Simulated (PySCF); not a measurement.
Isomers of C4H9FSi. Computed with TDDFT wB97X-D/def2-SVPD, vertical, gas phase, core orbitals frozen in the response (PySCF 2.14.0, density-fitted response routines). Geometries: GFN2-xTB; one conformer of each isolated species. Triplets are in the Tamm–Dancoff approximation. 'Strongest' means the level of largest summed f among the lowest 8 singlets; it needn't be the same kind of state in each.

Question: Rank by computed HOMO energy, lowest first.
A. `C/C([SiH3])=C/CF`
B. `C(C)(=C)[SiH2]CF`
C. `C[C@@H]1C[SiH2][C@H]1F`
D. `C[C@@H]1[SiH2]C[C@H]1F`
E. `C[Si@H]1C[C@H](F)C1`
F. `C/C([SiH3])=C\CF`

Answer: E (-9.90 eV), D (-9.74 eV), C (-9.57 eV), B (-9.42 eV), F (-9.30 eV), A (-9.14 eV).

```json
{"SMILES": "C[Si@H]1C[C@H](F)C1", "HOMO (eV)": "-9.90", "strongest (eV)": "7.82", "f (S1)": "0.010", "LUMO (eV)": "2.16", "T1 (eV)": "6.99", "first f ≥ 0.01 (nm)": "161", "S1 mainly": "H-1→L+1 (82%)"}
{"SMILES": "C[C@@H]1[SiH2]C[C@H]1F", "HOMO (eV)": "-9.74", "strongest (eV)": "8.37", "f (S1)": "0.061", "LUMO (eV)": "1.79", "T1 (eV)": "6.39", "first f ≥ 0.01 (nm)": "172", "S1 mainly": "H→L (88%)"}
{"SMILES": "C[C@@H]1C[SiH2][C@H]1F", "HOMO (eV)": "-9.57", "strongest (eV)": "8.31", "f (S1)": "0.032", "LUMO (eV)": "1.76", "T1 (eV)": "6.23", "first f ≥ 0.01 (nm)": "181", "S1 mainly": "H→L (79%)"}
{"SMILES": "C=C(C)[SiH2]CF", "HOMO (eV)": "-9.42", "strongest (eV)": "7.04", "f (S1)": "0.023", "LUMO (eV)": "1.54", "T1 (eV)": "4.39", "first f ≥ 0.01 (nm)": "181", "S1 mainly": "H-1→L (63%)"}
{"SMILES": "C/C([SiH3])=C\\CF", "HOMO (eV)": "-9.30", "strongest (eV)": "6.91", "f (S1)": "0.003", "LUMO (eV)": "1.55", "T1 (eV)": "4.31", "first f ≥ 0.01 (nm)": "179", "S1 mainly": "H-1→L (93%)"}
{"SMILES": "C/C([SiH3])=C/CF", "HOMO (eV)": "-9.14", "strongest (eV)": "6.77", "f (S1)": "0.340", "LUMO (eV)": "1.62", "T1 (eV)": "4.29", "first f ≥ 0.01 (nm)": "183", "S1 mainly": "H→L (97%)"}
```

H and L stand for HOMO and LUMO.

Run times: 6 timed runs behind this (TDDFT wB97X-D/def2-SVPD; inputs of 15 atoms) took 36 to 73 s of wall time each (median 50 s), on one thread of various Arm Neoverse and Intel Xeon processors (where recorded). Some hosts were shared with other jobs.
